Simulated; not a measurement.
Values are calculated unless marked as measured or tabulated.
Problem. Valence configurations of neutral moscovium (all share [Rn]). Level of theory: scalar-relativistic Kohn-Sham, PBE, spin-polarised, spherical densities, point nucleus; open shells are filled with parallel spins first (spin-orbit coupling, left out, can overturn this in heavy ions) (a radial shooting solver on a logarithmic mesh with Libxc functionals). Order these by energy: 5f14 6d9 7s2 7p4; 5f14 6d9 7s1 7p5; 5f14 6d10 7s2 7p3; 5f14 6d10 7s1.5 7p3.5; 5f12 6d10 7s2 7p5; 5f14 6d10 7s1 7p4; 5f13 6d9 7s1 7p6; 5f14 6d9.5 7s2 7p3.5; 5f13 6d10 7s2 7p4; 5f14 6d8 7s2 7p5.

Solution. From the lowest, in eV above it: 5f14 6d10 7s2 7p3 0.000; 5f14 6d10 7s1.5 7p3.5 7.532; 5f14 6d9.5 7s2 7p3.5 9.283; 5f14 6d10 7s1 7p4 15.175; 5f14 6d9 7s2 7p4 19.045; 5f14 6d9 7s1 7p5 35.148; 5f14 6d8 7s2 7p5 39.944; 5f13 6d10 7s2 7p4 113.44; 5f13 6d9 7s1 7p6 153.42; 5f12 6d10 7s2 7p5 237.17. A standard periodic table (an extrapolation for this element) lists [Rn] 5f14 6d10 7s2 7p3 as the ground configuration; this level of theory agrees among the configurations tried. The energies are those of spherical high-spin densities, not of single terms.

Cost: 10 timed runs behind this needed 0.48 to 0.52 s of wall time each (median 0.49 s), on one thread (processor not recorded).
